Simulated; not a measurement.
The numbers below are computed, except where a source is named.
Te III, configuration [Kr] 4d10 5s2 5d2 (not the ground configuration).

Level of theory: scalar-relativistic Kohn-Sham, exchange-only r2SCAN, spin-polarised, spherical densities, finite nucleus; open shells are filled with parallel spins first (spin-orbit coupling, left out, can overturn this in heavy ions); meta-GGA in the generalised Kohn-Sham scheme; Fermi nuclear charge, rms radius 4.7423 fm (a radial shooting solver on a logarithmic mesh with Libxc functionals).

Energy parts (eV):
total: -184779.984
kinetic: 193673.774
electron-nucleus: -445877.043
Hartree: 72118.781
exchange: -4695.496

Orbitals (lengths in bohr, moments of r in powers of bohr; r(max) is where P^2 peaks):
| orbital | occ. | eigenvalue (eV) | <r^2> | <1/r> | r(max) |
|---|---|---|---|---|---|
| 1s down | 1 | -31710.95 | 0.001048 | 55.57 | 0.01794 |
| 1s up | 1 | -31710.94 | 0.001049 | 55.57 | 0.01794 |
| 2s up | 1 | -4900.815 | 0.01693 | 12.73 | 0.1013 |
| 2s down | 1 | -4900.754 | 0.01693 | 12.73 | 0.1013 |
| 2p up | 3 | -4398.718 | 0.01340 | 12.18 | 0.08125 |
| 2p down | 3 | -4398.673 | 0.01340 | 12.18 | 0.08125 |
| 3s up | 1 | -1001.793 | 0.1181 | 4.561 | 0.2922 |
| 3s down | 1 | -1001.780 | 0.1181 | 4.561 | 0.2922 |
| 3p up | 3 | -837.2978 | 0.1186 | 4.331 | 0.2860 |
| 3p down | 3 | -837.2774 | 0.1186 | 4.331 | 0.2860 |
| 3d up | 5 | -588.9849 | 0.1043 | 4.088 | 0.2383 |
| 3d down | 5 | -588.9403 | 0.1043 | 4.088 | 0.2383 |
| 4s up | 1 | -193.3607 | 0.6626 | 1.812 | 0.7023 |
| 4s down | 1 | -193.2473 | 0.6631 | 1.811 | 0.7024 |
| 4p up | 3 | -142.0001 | 0.7677 | 1.658 | 0.7387 |
| 4p down | 3 | -141.9009 | 0.7683 | 1.658 | 0.7388 |
| 4d up | 5 | -66.6533 | 1.086 | 1.375 | 0.8099 |
| 4d down | 5 | -66.5331 | 1.082 | 1.376 | 0.8100 |
| 5s up | 1 | -35.9339 | 4.368 | 0.6589 | 1.750 |
| 5s down | 1 | -34.9742 | 4.122 | 0.6790 | 1.728 |
| 5d up | 2 | -12.2292 | 12.70 | 0.3754 | 2.900 |

The highest occupied level is 5d up at -12.229 eV. The spin density at the nucleus is -5.187 e/bohr^3 (1s -0.042, 2s -0.177, 3s 0.061, 4s 0.321, 5s -5.350). The density falls to 0.001 e/bohr^3 at r = 4.72 bohr. Spin moment in Bohr magnetons: 2. The electron density at the nucleus is 2.349e+05 e/bohr^3 (large components only).

Time and hardware: the calculation behind this took 0.13 s of wall time on one thread (processor not recorded).
